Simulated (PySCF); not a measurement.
The gradient vanishes at this geometry of PbH2 (point group C2v).

```xyz
3

Pb     0.0000     0.0000    -0.8887
H      1.3217     0.0000     0.4442
H     -1.3217     0.0000     0.4442
```
Charge 0, spin multiplicity 1.

Q: A frequency calculation with PBE-D3(BJ)/def2-SVP with def2 ECPs, restricted, density fitting (PySCF) follows. What does it show?

A: Minimum. Modes (cm⁻¹): 697, 1542, 1551. Grid noise in these wavenumbers is a few cm⁻¹. Spin–orbit coupling is left out, which matters for heavy atoms.
